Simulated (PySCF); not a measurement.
# Trend along the halogens: MIn molecules

CCSD(T) with double-zeta basis sets in PySCF, for the lowest determinant that a PBE0 search found; no spin–orbit coupling. De refers to high-spin ground-configuration atoms.

```csv
M,basis,"reference, frozen orbitals",state (unpaired electrons),Re (Å),ωe (cm⁻¹),De (eV)
F,def2-SVP,"RHF, 5",singlet (closed shell),1.996,573,5.02
Cl,def2-SVP,"RHF, 9",singlet (closed shell),2.423,338,4.12
Br,cc-pVDZ-PP,"RHF, 8",singlet (closed shell),2.589,221,3.78
I,def2-SVP,"RHF, 8",singlet (closed shell),2.796,179,3.34
At,def2-SVP,"RHF, 8",singlet (closed shell),2.887,155,3.15
```

The shortest bond is that of InF (1.996 Å), the longest that of InAt (2.887 Å).

The rows differ in basis set, which adds steps of its own.

Down a group the atoms grow and get heavier, so bonds lengthen and wavenumbers fall; this series shows no clear exception.

Correlated steps freeze the inner cores (5 to 9 orbitals); shallow outer-core shells are correlated. Correlated levels converge slowly with the basis: in double zeta they bind strong bonds too weakly, by up to about 1 eV, and carry superposition errors of some tenths. Spin–orbit coupling is left out, which matters for elements this heavy, above all for dissociation energies. Where the molecule has an RHF reference, its open-shell atoms are computed with UHF.
